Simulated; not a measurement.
# Nudged elastic band run: CH3OSe, charge +1

input.yaml

```yaml
crystal:
  periodic: [false, false, false]
  atoms:
    - { symbol: O, position_ang: [-0.839167, -0.743096, -0.514912] }
    - { symbol: C, position_ang: [0.296766, -0.170908, -0.545251] }
    - { symbol: Se, position_ang: [1.091829, 0.948269, 0.638876] }
    - { symbol: H, position_ang: [-1.403911, -0.574521, 0.260231] }
    - { symbol: H, position_ang: [0.881698, -0.404107, -1.446782] }
    - { symbol: H, position_ang: [-0.027205, 0.944363, 1.607828] }
total_charge: 1
basis:
  gaussian: { orbitals: def2-SVPD }
hamiltonian:
  xc: pbe0
neb:
  order_check: false
  images: 2
  f_tol: 0.05
  max_iterations: 60
  initial_path: idpp
  climbing: true
  final_atoms:
    - { symbol: O, position_ang: [-0.93935577, -0.48928483, -0.00180225] }
    - { symbol: C, position_ang: [0.22106174, -0.10461008, -0.36823287] }
    - { symbol: Se, position_ang: [1.23701815, 1.01218924, 0.61946293] }
    - { symbol: H, position_ang: [-1.38802466, -1.09194277, -0.62159456] }
    - { symbol: H, position_ang: [0.6420049, -0.45483673, -1.32274518] }
    - { symbol: H, position_ang: [0.22730564, 1.12848517, 1.69490194] }
```

Run as:

```bash
$ dft run input.yaml --threads 2 --pin off --max-ram 3072MiB --backend cpu --events-out ev --progress --plain --runs-dir out
```

Output, in part (warnings, iteration lines, the closing report on the highest movable image, with atoms numbered from 0; the dipole of an ion depends on the origin):

```
NEB end point (image 0): max|allowed force component| = 8.559e-3 eV/Å (the criterion of neb.relax_end_points is 1.000e-2)
NEB end point (image 3): max|allowed force component| = 1.201e-3 eV/Å (the criterion of neb.relax_end_points is 1.000e-2)
NEB iter   1: max|band force component| = 1.400e0 eV/Å  barrier→ = 0.6698 eV  barrier← = 0.7748 eV  Δτ_max = 0.0527 Å  (104 SCF iters)
NEB iter   2: max|band force component| = 8.114e-1 eV/Å  barrier→ = 0.5404 eV  barrier← = 0.6454 eV  Δτ_max = 0.0411 Å  (52 SCF iters)
NEB iter   3: max|band force component| = 1.313e0 eV/Å  barrier→ = 0.4771 eV  barrier← = 0.5821 eV  CI = image 1  Δτ_max = 0.1496 Å  (52 SCF iters)
NEB iter   4: max|band force component| = 1.147e0 eV/Å  barrier→ = 0.8314 eV  barrier← = 0.9364 eV  CI = image 1  Δτ_max = 0.1917 Å  (59 SCF iters)
NEB iter   5: max|band force component| = 1.699e0 eV/Å  barrier→ = 1.0572 eV  barrier← = 1.1622 eV  CI = image 1  Δτ_max = 0.1004 Å  (59 SCF iters)
NEB iter   6: max|band force component| = 8.391e-1 eV/Å  barrier→ = 0.8679 eV  barrier← = 0.9729 eV  CI = image 1  Δτ_max = 0.0648 Å  (59 SCF iters)
NEB iter   7: max|band force component| = 2.132e-1 eV/Å  barrier→ = 0.8338 eV  barrier← = 0.9388 eV  CI = image 1  Δτ_max = 0.0146 Å  (56 SCF iters)
NEB iter   8: max|band force component| = 8.504e-2 eV/Å  barrier→ = 0.8336 eV  barrier← = 0.9386 eV  CI = image 1  Δτ_max = 0.0023 Å  (55 SCF iters)
NEB iter   9: max|band force component| = 3.665e-2 eV/Å  barrier→ = 0.8335 eV  barrier← = 0.9385 eV  CI = image 1  Δτ_max = 0.0000 Å  (99 SCF iters)
Total energy: -68451.93153429 eV, -2515.5620854996 hartree
Atom 0 at    -0.840688    -0.582315    -0.248553 Å, force     0.033452     0.023449    -0.008127 eV/Å
Atom 1 at     0.297847    -0.131343    -0.478842 Å, force    -0.036766    -0.003847     0.025131 eV/Å
Atom 2 at     1.253874     0.997837     0.580642 Å, force    -0.002158    -0.009059    -0.007301 eV/Å
Atom 3 at    -1.717865    -0.931493    -0.064144 Å, force    -0.000789    -0.006510     0.003608 eV/Å
Atom 4 at     0.792269    -0.435115    -1.416781 Å, force     0.010230    -0.005037    -0.015528 eV/Å
Atom 5 at     0.214573     1.082430     1.627669 Å, force    -0.003969     0.001004     0.002216 eV/Å
Dipole moment:    -0.710944    -0.462908    -0.154137 e Å
```

It converged. Another band between the same ends (7 images) ends at a top of the same energy, where a vibrational analysis finds 2 clearly imaginary modes. So few images can step over the top or miss a turn of the path.

Final band (atoms are numbered from 1 in the order of the input):

```tsv
image	path coordinate (Å)	energy (eV)	angle H4–O1–C2 (°)
0	0.00	0.00	117
1	0.74	0.83	180
2	1.13	0.21	137
3	1.52	-0.11	115
```

The run took 41 s on 2 threads of AMD EPYC 7B13 (Zen 3), with other jobs on the host, peak memory 0.24 GiB.
